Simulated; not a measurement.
Cost and result for the atomization energy of C₂H₃BFN (`F/C=C1/BN1`) (8 atoms, 8 bonds).

The species carries charge 0 and has multiplicity 1. The geometry is a stationary point of PBE0-D4/def2-TZVP. Program: an electronic-structure code. All runs use 2 threads of an Intel Xeon Platinum 8488C on a shared host. Times are those of one run each, without the atoms' runs, and a repeat can differ threefold. Electronic energies, without spin–orbit coupling; frozen cores. CCSD(T)/CBS adds CCSD(T) − MP2 in def2-TZVPP to the MP2 limit, and its time is that of the two runs behind it. T1 = 0.014. HSE06 is the plane-wave form, built on full-range PBE exchange.

CCSD(T)/CBS is a level of theory with its own doubt, some kJ/mol a heavy atom from the limit and from the frozen cores, so smaller differences don't rank the functionals.

```csv
level,functions,wall time
LDA (SPW92)/def2-TZVPP,197,1.4 s
PBE0-D4/def2-TZVPP,197,2.2 s
BLYP-D4/def2-TZVPP,197,2.3 s
CCSD(T)/def2-SVP,85,2.9 s
HSE06-D4/def2-TZVPP,197,3.4 s
CAM-B3LYP-D4/def2-TZVPP,197,3.8 s
B2PLYP/def2-TZVPP,197,4 s
PBE-QIDH/def2-TZVPP,197,4.2 s
ωB97X-V/def2-TZVPP,197,7 s
ωB97M-V/def2-TZVPP (with forces),197,8 s
MP2/def2-QZVPP,375,16 s
CCSD(T)/def2-TZVPP,197,53 s
CCSD(T)/CBS(def2),–,69 s
```

**Question.** What atomization energy does each give, and how far from CCSD(T)/CBS? (Estimate.)

**Answer.** The program gave:
```tsv
level	atomization (kcal/mol)	difference from CCSD(T)/CBS	per bond
LDA (SPW92)/def2-TZVPP	928.4	153.3	19.2
PBE0-D4/def2-TZVPP	793.4	18.3	2.3
BLYP-D4/def2-TZVPP	792.5	17.4	2.2
CCSD(T)/def2-SVP	737.6	-37.5	-4.7
HSE06-D4/def2-TZVPP	794.3	19.2	2.4
CAM-B3LYP-D4/def2-TZVPP	789.0	13.9	1.7
B2PLYP/def2-TZVPP	775.8	0.7	0.1
PBE-QIDH/def2-TZVPP	778.5	3.4	0.4
ωB97X-V/def2-TZVPP	783.8	8.7	1.1
ωB97M-V/def2-TZVPP (with forces)	786.5	11.4	1.4
MP2/def2-QZVPP	792.3	17.2	2.2
CCSD(T)/def2-TZVPP	751.6	-23.5	-2.9
CCSD(T)/CBS(def2)	775.1	0.0	0.0
```

From BLYP to BHLYP (50 % exact exchange), in def2-TZVPP and without D4, the atomization energy moves by −40.2 kcal/mol: exact exchange takes away binding that semilocal exchange gives to molecules. At CCSD(T), def2-SVP lies −37.5 kcal/mol from the extrapolated value and def2-TZVPP −23.5 kcal/mol: correlation converges slowly with the basis, and small sets miss more of it in the bonded molecule than in its fragments. Leaving LDA and LC-ωPBE aside and taking each functional with its dispersion term where it has one, the values, not all of them listed here, spread over 71.1 kcal/mol, from BHLYP-D4 to PBE-D4. LDA lies +111.4 kcal/mol from PBE without D4, its usual overbinding.
